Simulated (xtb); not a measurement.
C₂H₈O₂Si, SMILES O([SiH2]OC)C. All values are semi-empirical tight-binding results from xtb (GFN2-xTB unless named), good for trends rather than for accurate numbers. The structure is a stationary point at GFN2-xTB. Other conformers were not sampled.

```
Item                                             Result
----------------------------------------  -------------
orbital gap                                     6.71 eV
dipole moment                                    1.67 D
zero-point energy                         62.0 kcal/mol
G − E(el) at 298.15 K (modified RRHO)     41.5 kcal/mol
static polarisability (D4 model)             65.9 bohr³
solvation energy, GFN2-xTB/ALPB(water)    -1.0 kcal/mol
solvation energy, GFN2-xTB/ALPB(octanol)  -3.2 kcal/mol
```
